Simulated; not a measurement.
Potential energy curve for BrLi, triplet (an excited spin state: the ground state is a singlet).

Computed with: FCI = full CI/cc-pVDZ, cores with 3d frozen; UKS-PBE0 = unrestricted PBE0/cc-pVDZ run with an electronic-structure code; UCCSDT = CCSDT on UHF/cc-pVDZ, cores with 3d frozen run with an electronic-structure code; UCCSDT(Q) = CCSDT(Q) on UHF/cc-pVDZ, cores with 3d frozen.

Energies are in kcal/mol, each relative to the lowest point of its own curve between 3.62 and 5.49 Å, where full CI is lowest.

```json
[
 {"R / Å": "1.78", "FCI": "59.2", "UKS-PBE0": "55.7", "UCCSDT": "59.2", "UCCSDT(Q)": "59.2"},
 {"R / Å": "1.93", "FCI": "33.7", "UKS-PBE0": "31.6", "UCCSDT": "33.7", "UCCSDT(Q)": "33.7"},
 {"R / Å": "2.07", "FCI": "19.6", "UKS-PBE0": "18.4", "UCCSDT": "19.6", "UCCSDT(Q)": "19.6"},
 {"R / Å": "2.15", "FCI": "14.2", "UKS-PBE0": "13.4", "UCCSDT": "14.2", "UCCSDT(Q)": "14.2"},
 {"R / Å": "2.28", "FCI": "8.2", "UKS-PBE0": "7.9", "UCCSDT": "8.2", "UCCSDT(Q)": "8.2"},
 {"R / Å": "2.34", "FCI": "6.3", "UKS-PBE0": "6.2", "UCCSDT": "6.3", "UCCSDT(Q)": "6.3"},
 {"R / Å": "2.42", "FCI": "4.4", "UKS-PBE0": "4.4", "UCCSDT": "4.4", "UCCSDT(Q)": "4.4"},
 {"R / Å": "2.53", "FCI": "2.6", "UKS-PBE0": "2.8", "UCCSDT": "2.6", "UCCSDT(Q)": "2.6"},
 {"R / Å": "2.60", "FCI": "1.9", "UKS-PBE0": "2.0", "UCCSDT": "1.9", "UCCSDT(Q)": "1.9"},
 {"R / Å": "2.68", "FCI": "1.2", "UKS-PBE0": "1.4", "UCCSDT": "1.2", "UCCSDT(Q)": "1.2"},
 {"R / Å": "2.79", "FCI": "0.7", "UKS-PBE0": "0.9", "UCCSDT": "0.7", "UCCSDT(Q)": "0.7"},
 {"R / Å": "2.94", "FCI": "0.3", "UKS-PBE0": "0.4", "UCCSDT": "0.3", "UCCSDT(Q)": "0.3"},
 {"R / Å": "3.12", "FCI": "0.1", "UKS-PBE0": "0.2", "UCCSDT": "0.1", "UCCSDT(Q)": "0.1"},
 {"R / Å": "3.34", "FCI": "0.0", "UKS-PBE0": "0.0", "UCCSDT": "0.1", "UCCSDT(Q)": "0.0"},
 {"R / Å": "3.62", "FCI": "0.0", "UKS-PBE0": "0.0", "UCCSDT": "0.0", "UCCSDT(Q)": "0.0"},
 {"R / Å": "3.96", "FCI": "0.0", "UKS-PBE0": "0.1", "UCCSDT": "0.0", "UCCSDT(Q)": "0.0"},
 {"R / Å": "4.42", "FCI": "0.0", "UKS-PBE0": "0.2", "UCCSDT": "0.0", "UCCSDT(Q)": "0.0"},
 {"R / Å": "4.84", "FCI": "0.0", "UKS-PBE0": "0.3", "UCCSDT": "0.0", "UCCSDT(Q)": "0.0"},
 {"R / Å": "5.49", "FCI": "0.1", "UKS-PBE0": "0.4", "UCCSDT": "0.1", "UCCSDT(Q)": "0.1"},
 {"R / Å": "6.19", "FCI": "0.1", "UKS-PBE0": "0.5", "UCCSDT": "0.1", "UCCSDT(Q)": "0.1"},
 {"R / Å": "7.26", "FCI": "0.2", "UKS-PBE0": "0.6", "UCCSDT": "0.2", "UCCSDT(Q)": "0.2"},
 {"R / Å": "8.50", "FCI": "0.3", "UKS-PBE0": "0.7", "UCCSDT": "0.3", "UCCSDT(Q)": "0.3"}
]
```

All four curves are repulsive at short range and nearly flat beyond about 3 Å, so the position of the minimum is poorly defined. UKS-PBE0 differs most from FCI on the repulsive wall: 55.7 against 59.2 kcal/mol at 1.78 Å.
